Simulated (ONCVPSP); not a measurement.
## Building the ONCV potential for barium (Ba) (PBE, scalar-relativistic).

The input file (ONCVPSP 4.0.1):

```
# ATOM AND REFERENCE CONFIGURATION
# atsym  z   nc   nv     iexc    psfile
  Ba 56.00   10    2        4      upf
#
#   n    l    f
    1    0    2.00
    2    0    2.00
    2    1    6.00
    3    0    2.00
    3    1    6.00
    3    2   10.00
    4    0    2.00
    4    1    6.00
    4    2   10.00
    5    0    2.00
    5    1    6.00
    6    0    2.00
#
# PSEUDOPOTENTIAL AND OPTIMIZATION
# lmax
    3
#
#   l,   rc,      ep,       ncon, nbas, qcut
    0    3.30    0.00    3    6    2.60
    1    2.80    0.00    3    6    3.80
    2    2.65    0.23    3    6    4.30
    3    3.40    0.39    3    7    2.90
#
# LOCAL POTENTIAL
# lloc, lpopt,  rc(5),   dvloc0
    4    5    2.10    3.00
#
# VANDERBILT-KLEINMAN-BYLANDER PROJECTORs
# l, nproj, debl
    0    1    3.50
    1    2    3.00
    2    3    3.30
    3    1    3.50
#
# MODEL CORE CHARGE
# icmod, fcfact, rcfact
    0    0.00    0.00
#
# LOG DERIVATIVE ANALYSIS
# epsh1, epsh2, depsh
   -2.00    5.00    0.02
#
# OUTPUT GRID
# rlmax, drl
    6.00    0.01
#
# TEST CONFIGURATIONS
# ncnf
    4
# nvcnf
#   n    l    f
    2
    5    1    6.00
    6    0    1.00
#
    2
    5    1    6.00
    6    0    0.00
#
    2
    5    1    6.00
    6    0    1.50
#
    3
    5    1    6.00
    6    0    0.00
    5    2    1.00
#
```

Command:

```bash
oncvpsp.x < Ba.dat > Ba.out
```

Output (shortened: citation, most of the input echo, consistency checks and plot data are left out):

```
ONCVPSP  (Optimized Norm-Conservinng Vanderbilt PSeudopotential)
scalar-relativistic version 4.0.1

#   n    l    f        energy (Ha)
    1    0    2.00    -1.3692926E+03
    2    0    2.00    -2.1642985E+02
    2    1    6.00    -1.9406844E+02
    3    0    2.00    -4.5685312E+01
    3    1    6.00    -3.8517490E+01
    3    2   10.00    -2.8110433E+01
    4    0    2.00    -8.9632007E+00
    4    1    6.00    -6.6515333E+00
    4    2   10.00    -3.2957254E+00
    5    0    2.00    -1.2375175E+00
    5    1    6.00    -6.8855370E-01
    6    0    2.00    -1.1870029E-01

Reference configufation results
  iterations    27
  all-electron total energy (Ha)   -8.13556470D+03

Begin loop to  construct optimized pseudo wave functions
and semi-local pseudopoentials for all angular momenta

Calculating optimized projector #   1

 for l=   0

    Fraction of norm inside rc  0.169283
    Optimizing pswf for qcut=   2.60 a_B^-1,  ecut=   3.38 Ha
    Residual kinetic energy error=  4.15D-05 Ha

    Energy error per electron        Cutoff
         Ha          eV             Ha
         0.01000     0.27211        0.57
         0.00100     0.02721        1.09
         0.00010     0.00272        2.59
         0.00001     0.00027       13.36

   Wellstate for l =  1  n =  8
     eigenvalue =   2.3114
     asymptotic potential =   2.8114
     half-point radius =  4.9384

Calculating optimized projector #   1

 for l=   1

    Fraction of norm inside rc  0.898829
    Optimizing pswf for qcut=   3.81 a_B^-1,  ecut=   7.24 Ha
    Residual kinetic energy error=  1.58D-06 Ha

    Energy error per electron        Cutoff
         Ha          eV             Ha
         0.01000     0.27211        3.37
         0.00100     0.02721        4.49
         0.00010     0.00272        5.33
         0.00001     0.00027        6.39

Calculating optimized projector #   2

 for l=   1

    Fraction of norm inside rc  0.183850
    Optimizing pswf for qcut=   3.81 a_B^-1,  ecut=   7.24 Ha
    Residual kinetic energy error=  1.99D-04 Ha

    Energy error per electron        Cutoff
         Ha          eV             Ha
         0.01000     0.27211        4.63
         0.00100     0.02721        5.99
         0.00010     0.00272        7.89
         0.00001     0.00027       25.48

WARNING wellstate: moderately localized bound state found for n= 5 l=  2
WARNING scattering state with energy  0.05000000
WARNING will be used for the first projector

   Wellstate for l =  2  n =  6
     eigenvalue =   0.0500
     asymptotic potential =   0.5500
     half-point radius = 22.8793

   Wellstate for l =  2  n =  8
     eigenvalue =   3.3500
     asymptotic potential =   3.8500
     half-point radius =  4.5470

   Wellstate for l =  2  n = 10
     eigenvalue =   6.6500
     asymptotic potential =   7.1500
     half-point radius =  4.6732

Calculating optimized projector #   1

 for l=   2

    Fraction of norm inside rc  0.075592
    Optimizing pswf for qcut=   4.30 a_B^-1,  ecut=   9.25 Ha
    Residual kinetic energy error=  5.91D-08 Ha

    Energy error per electron        Cutoff
         Ha          eV             Ha
         0.01000     0.27211        2.49
         0.00100     0.02721        4.15
         0.00010     0.00272        5.59
         0.00001     0.00027        6.78

Calculating optimized projector #   2

 for l=   2

    Fraction of norm inside rc  0.187836
    Optimizing pswf for qcut=   4.30 a_B^-1,  ecut=   9.25 Ha
    Residual kinetic energy error=  4.63D-05 Ha

    Energy error per electron        Cutoff
         Ha          eV             Ha
         0.01000     0.27211        6.42
         0.00100     0.02721        7.17
         0.00010     0.00272        7.95
         0.00001     0.00027       15.98

Calculating optimized projector #   3

 for l=   2

    Fraction of norm inside rc  0.113434
    Optimizing pswf for qcut=   4.30 a_B^-1,  ecut=   9.25 Ha
    Residual kinetic energy error=  3.19D-02 Ha

    Energy error per electron        Cutoff
         Ha          eV             Ha
         0.01000     0.27211        9.92
         0.00100     0.02721       13.93
         0.00010     0.00272       29.33
         0.00001     0.00027       37.94

   Wellstate for l =  3  n =  5
     eigenvalue =   0.3900
     asymptotic potential =   0.8900
     half-point radius =  5.7821

Calculating optimized projector #   1

 for l=   3

    Fraction of norm inside rc  0.262944
    Optimizing pswf for qcut=   2.90 a_B^-1,  ecut=   4.22 Ha
    Residual kinetic energy error=  8.28D-03 Ha

    Energy error per electron        Cutoff
         Ha          eV             Ha
         0.01000     0.27211        4.06
         0.00100     0.02721       17.24
         0.00010     0.00272       32.66
         0.00001     0.00027       71.26

Construct Vanderbilt / Kleinmman-Bylander projectors

B matrix Hermiticity error, ll=   1
   1   2    1.9376E-04

  Orthonormal projector coefficients  6.8883E-01 -4.8293E-01

B matrix Hermiticity error, ll=   2
   1   2   -5.1567E-05
   1   3   -7.3307E-05
   2   3   -1.9839E-04

  Orthonormal projector coefficients  1.0044E+00 -3.5858E-01  2.4618E-01

Pseudoatom total energy  -15.341534

Diagnostic tests using Vanderbilt-Kleinman-Bylander pseudopotentials
  1 or more projectors used as specified by nproj input data

   l    rcore       rmatch      e in        delta e   norm test  slope test

   0   3.3178186   3.4185548  -0.1187003  -0.0000140   0.9999059   1.0002747

   1   2.8061390   2.8913395  -0.6885537   0.0000038   1.0000603   1.0000671
   1   2.8061390   2.8913395   2.3114463   0.0000409   1.0001054   1.0001054

   2   2.6590552   2.7397899   0.0500000   0.0000039   1.0000373   1.0000373
   2   2.6590552   2.7397899   3.3500000   0.0000615   1.0002034   1.0002034
   2   2.6590552   2.7397899   6.6500000   0.0002232   1.0002148   1.0002148

run_diag: lschvkbbe ERROR   1   5   3  60  3.89999994E-01  4.78999993E-01
   3   3.4185548   3.5223495   0.3900000   0.0890000   0.6046694   1.2390447

 Testing for bound ghosts
   n   l    E NL Schr. Eq   E Basis Diag.   E Cutoff

       0                       -0.253575     11.22  WARNING - GHOST(-)
   1   0       -0.118714       -0.115264     11.22

   2   1       -0.688550       -0.688516     19.81

   3   2       -0.074194       -0.067889     36.51

 Testing for highly-localized positive-energy ghosts
       l    <radius>/rc     E Basis Diag.   E Cutoff

Test configuration 0

   n   l     f        eae           eps        diff
   1   0  2.0000-1369.29264064
   2   0  2.0000 -216.42985192
   2   1  6.0000 -194.06843521
   3   0  2.0000  -45.68531165
   3   1  6.0000  -38.51749017
   3   2 10.0000  -28.11043303
   4   0  2.0000   -8.96320065
   4   1  6.0000   -6.65153335
   4   2 10.0000   -3.29572544
   5   0  2.0000   -1.23751751
   5   1  6.0000   -0.68855370   -0.68854994    3.76D-06
   6   0  2.0000   -0.11870029   -0.11871427   -1.40D-05

    Total energies and differences
      AE_ref= -8.13556470D+03  AE_tst= -8.13556470D+03  dif=  0.00D+00
      PS_ref= -1.53415339D+01  PS_tst= -1.53415339D+01  dif= -5.33D-15
      PSP excitation error=  5.33D-15

Test configuration 1

psatom: WARNING lschvkbb convergence error n,l,iter=   1   0  25
ea(ii),et,emin,emax -1.841703E-01 -1.876487E-01 -1.876487E-01 -1.876487E-01
run_config: WARNING for fully non-local PS atom, stg. 1
 WARNING no output for configuration 2

Test configuration 2

psatom: WARNING lschvkbb convergence error n,l,iter=   1   0  14
ea(ii),et,emin,emax -1.815471E-01 -1.887794E-01 -1.887794E-01 -1.887794E-01
run_config: WARNING for fully non-local PS atom, stg. 1
 WARNING no output for configuration 3

Test configuration 3

psatom: WARNING lschvkbb convergence error n,l,iter=   1   0  47
ea(ii),et,emin,emax -1.854913E-01 -1.870902E-01 -1.870902E-01 -1.870902E-01
run_config: WARNING for fully non-local PS atom, stg. 1
 WARNING no output for configuration 4

Test configuration 4

psatom: WARNING lschvkbb convergence error n,l,iter=   1   0  14
ea(ii),et,emin,emax -1.815471E-01 -1.887794E-01 -1.887794E-01 -1.887794E-01
run_config: WARNING for fully non-local PS atom, stg. 1
 WARNING no output for configuration 5
```

Note: ghosts flagged at negative energy: s at -6.9 eV; no localised positive-energy state flagged. A true bound ghost makes a file unfit for plane-wave use.

The run took about 3.1 s on one core of a shared server CPU.
